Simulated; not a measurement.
The numbers below are computed, except where a source is named.
All-electron atom: Fe4+ in [Ne] 3s2 3p(1/2: 2, 3/2: 3) 3d(3/2: 4, 5/2: 1) (not the ground configuration).

Code: a radial shooting solver on a logarithmic mesh with Libxc functionals. Model: Dirac Kohn-Sham, BLYP, spin-unpolarised, spherical densities, finite nucleus; Fermi nuclear charge, rms radius 3.7377 fm.

Energy parts (hartree):
part                       energy
total                 -1266.69685
kinetic                1284.55239
electron-nucleus      -2982.73108
Hartree                 485.53077
exchange-correlation    -54.04893

Orbitals (lengths in bohr, moments of r in powers of bohr; r(90%) holds 90 % of the orbital's charge):
orbital	occ.	eigenvalue (hartree)	<1/r>	r(90%)	small-component weight
1s1/2	2	-259.6435	25.98	0.104	8.75e-03
2s1/2	2	-32.44058	5.582	0.414	1.61e-03
2p1/2	2	-28.31088	5.531	0.383	1.59e-03
2p3/2	4	-27.85077	5.432	0.387	1.57e-03
3s1/2	2	-5.62108	1.788	1.18	3.64e-04
3p1/2	2	-4.39726	1.673	1.26	3.28e-04
3p3/2	3	-4.33653	1.652	1.27	3.23e-04
3d3/2	4	-2.35524	1.387	1.51	2.38e-04
3d5/2	1	-2.34786	1.382	1.52	2.36e-04

The highest occupied level is 3d5/2 at -63.888 eV. Summed over all electrons, <r^2> = 11.26 bohr^2, which gives a Langevin (diamagnetic) susceptibility term of -8.91 x 10^-6 cm^3/mol. The electron density at the nucleus is 1.51e+04 e/bohr^3.

Timing: the calculation behind this needed 0.12 s of wall time on one thread (processor not recorded).
